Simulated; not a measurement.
Species: Ti I. Configuration: [Ne] 3s2 3p4 3d2 4s2 4f2 (not the ground configuration). Method: scalar-relativistic Kohn-Sham, PBE, spin-polarised, spherical densities, finite nucleus; open shells are filled with parallel spins first; Fermi nuclear charge, rms radius 3.5921 fm; computed with a radial shooting solver on a logarithmic mesh with Libxc functionals.

X-ray form factor f0, the Fourier transform of the density (f0(0) = 22):

sin(theta)/lambda (1/angstrom)  f0 (electrons)
0.05                                    19.683
0.1                                     18.250
0.15                                    16.761
0.2                                     15.277
0.25                                    13.960
0.3                                     12.799
0.4                                     10.819
0.5                                      9.258
0.6                                      8.112
0.8                                      6.683
1                                        5.709
1.25                                     4.607
1.5                                      3.622
2                                        2.275

The calculation behind this took 0.26 s of wall time on one thread (processor not recorded).
